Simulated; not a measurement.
CH3FO2W (`[CH3][W](=[O])(=[O])[F]`), 8 atoms. The species carries charge 0 and has multiplicity 1. Correlated methods include outer-core shells of W, which these sets cover unevenly. W takes the def2 core potential. All runs use 4 threads of an Intel Xeon Platinum 8488C on a shared host. Correlated methods freeze the cores.

(1) How many basis functions does each run have, and how long does it take? RKS ωB97M-V/def2-TZVPP energy and forces; RKS PBE0-D4/def2-TZVP relaxation (6 steps); RKS PBE0-D4/def2-TZVPP energy; RHF-CCSD(T)/def2-SVP energy; RKS revPBE-D4/def2-TZVPP energy; direct RPA on PBE orbitals/def2-TZVPP energy; RKS PBE0-D4/def2-SVP energy; RKS ωB97M-V/def2-SVP energy; RHF-MP2/def2-QZVPP energy; RKS B97M-V/def2-TZVPP energy; RKS PBE0-D4/def2-QZVPP energy; RKS PBE0-D4/def2-TZVP frequencies. (Estimate.)

Answers

(1) Computed: Other jobs shared the machine, so times are rough.

```
                                level                   job  functions  wall time  peak host memory (GiB)
                 RKS PBE0-D4/def2-SVP                energy        103     0.75 s                    0.41
             RKS revPBE-D4/def2-TZVPP                energy        222      1.2 s                    0.27
               RKS PBE0-D4/def2-TZVPP                energy        222      1.7 s                    0.49
                 RKS ωB97M-V/def2-SVP                energy        103      2.6 s                    0.41
               RKS PBE0-D4/def2-QZVPP                energy        399      3.9 s                     1.2
direct RPA on PBE orbitals/def2-TZVPP                energy        222      4.5 s                    0.58
                RKS B97M-V/def2-TZVPP                energy        222      4.7 s                    0.38
               RKS ωB97M-V/def2-TZVPP     energy and forces        222        6 s                    0.73
                 RHF-CCSD(T)/def2-SVP                energy        103      6.5 s                    0.58
                   RHF-MP2/def2-QZVPP                energy        399       11 s                     1.9
                RKS PBE0-D4/def2-TZVP  relaxation (6 steps)        182       13 s                    0.45
                RKS PBE0-D4/def2-TZVP           frequencies        182       67 s                    0.46
```
